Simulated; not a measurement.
Problem. Rf5+, configuration [Rn] 5f13 (the NIST ground configuration). All-electron calculation, Dirac Kohn-Sham, LB94 model potential, spin-unpolarised, spherical densities, finite nucleus; open shells fill j = l - 1/2 first; Fermi nuclear charge, rms radius 5.95 fm (estimated from 0.836 A^(1/3) + 0.57 fm). Program: a radial shooting solver on a logarithmic mesh with Libxc functionals.

Spin-orbit splittings of the eigenvalues, e(l+1/2) - e(l-1/2), with zeta = 2 splitting/(2l+1) and mean radii in bohr:

shell  occ.  splitting (eV)  zeta (eV)  <r> j=l-1/2  <r> j=l+1/2
2p        6            7243       4829      0.03652      0.04855
3p        6            1720       1146       0.1128       0.1342
3d       10           319.5      127.8       0.1148       0.1209
4p        6           472.9      315.3       0.2573       0.2975
4d       10           81.93      32.77       0.2901       0.3012
4f       14           23.38      6.681       0.2820       0.2873
5p        6           128.8      85.88       0.5363       0.6210
5d       10           18.71      7.485       0.6707       0.6984
5f       13               ?          ?       0.8951       0.9186
6p        6           23.13      15.42        1.218        1.445
6d        0           2.141     0.8565        1.820        1.891

Estimate the 5f splitting.

Solution. 3.178 eV (zeta = 0.9080 eV).

The calculation behind this took 0.27 s (wall time) on one thread (processor not recorded).
